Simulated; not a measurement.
Species: C2H3O2 (charge 0, multiplicity 2), formula C$_{2}$H$_{3}$O$_{2}$.

How many basis functions does frozen-core CCSD(T)/cc-pVTZ // B3LYP-D3(BJ)/def2-TZVP run with an electronic-structure code use, how many core orbitals are frozen, and how many electrons are correlated?

162 basis functions and 4 frozen orbitals, which leaves 23 correlated electrons. Core time is of the order of minutes.
